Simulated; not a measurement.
Reaction (ligand exchange at a B–F bond): `NB(F)S` + CH₃OH → `COB(N)S` + H–F

Calculated with an electronic-structure code (gas phase, PBE0-D4/def2-TZVP geometries, no zero-point term in ΔE). CCSD(T)/CBS is the MP2 limit (def2-TZVPP, def2-QZVPP) plus CCSD(T) − MP2 in def2-TZVPP, frozen cores. This one scheme is used for every species. Functionals use def2-TZVPP. Each species was taken in one conformer, which may not be the lowest.

CCSD(T)/CBS gives +3.7 kcal/mol.

Problem. Another level gave +5.1 kcal/mol. Which?
A. PBE/def2-TZVPP
B. MP2/def2-TZVPP
C. CCSD/def2-TZVPP
D. HF/def2-TZVPP

Solution. C. CCSD/def2-TZVPP 5.1, HF/def2-TZVPP 8.8, PBE 6.3, MP2/def2-TZVPP 3.3 kcal/mol.

Largest T1 diagnostic among the species: 0.012.

In def2-TZVPP, CCSD(T) changes the Hartree–Fock value by −4.4 kcal/mol (the triples alone add −0.7 kcal/mol) and MP2 changes it by −5.4 kcal/mol. The D4 term adds −2.3 kcal/mol with B3LYP and −1.3 kcal/mol with PBE0; it sums over pairs of atoms, weighted by their polarisabilities, and B3LYP, whose exchange is more repulsive, gets the larger term.

B3LYP here is the variant with VWN-RPA as its local correlation; programs differ in this.

CCSD(T)/CBS has its own doubt, a few kJ/mol and more with outer-core shells, so smaller differences from it don't rank the levels.

Wall-clock times of runs on species here (2 to 11 atoms): PBE0-D4/def2-TZVPP single point (4 runs), 0.15 to 2.9 s each; PBE0-D4/def2-TZVP vibrational analysis (3 runs), 1.2 s to 2.3 min each. They ran on 2 to 4 threads of AMD EPYC 7R13 or Arm Neoverse V1 (where recorded). Some hosts were shared, and the program was a development build.
